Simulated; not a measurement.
`NB(O)C=O` + `NC(F)[SiH3]` → `O=CNC(F)[SiH3]` + `NBO`  (substitution at a C–B bond)

Calculated with an electronic-structure code (gas phase, PBE0-D4/def2-TZVP geometries, no zero-point term in ΔE). CCSD(T)/CBS adds triple-zeta CCSD(T) − MP2 to the extrapolated MP2 energy (def2 sets, frozen cores). This one scheme is used for every species. One conformer a species, not always the lowest.

| species | MP2/def2-TZVPP energy (Eh) |
| --- | --- |
| `NB(O)C=O` | -270.19115 |
| `NC(F)[SiH3]` | -485.02656 |
| `O=CNC(F)[SiH3]` | -598.18180 |
| `NBO` | -157.05256 |

Task: Work out ΔE.

Result: ΔE = (-598.18180) + (-157.05256) − (-270.19115) − (-485.02656) = -0.01665 Eh = -43.7 kJ/mol. CCSD(T)/CBS gives -36.7 kJ/mol.

Largest T1 diagnostic among the species: 0.015.

Wall times of runs on species here: PBE0-D4/def2-TZVP vibrational analysis (3 runs), 62 s to 2.5 min each. They ran on 2 to 4 threads of Arm Neoverse V1 (where recorded). Some shared hosts; development build.
